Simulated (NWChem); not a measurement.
```
                SMILES    formula  geometry optimised at
-  -------------------  ---------  ---------------------
A   [OH][Ga]([CH3])[F]    CH4FGaO    PBE-D3(BJ)/def2-SVP
B  [CH3][In]([Cl])[Br]  CH3BrClIn    PBE-D3(BJ)/def2-SVP
C           [ZnH][NH2]      ZnNH3          PBE0/def2-SVP
D     N1[SiH2]O[SiH2]1    Si2NH5O    PBE-D3(BJ)/def2-SVP
```

Rank by dipole moment, lowest first, as NWChem gives it at PBE0/def2-SVPD; def2 core potentials past Kr. Flexible species stand in one conformer each, which need not be the lowest.

C (0.84 D), A (1.81 D), D (2.18 D), B (3.77 D)
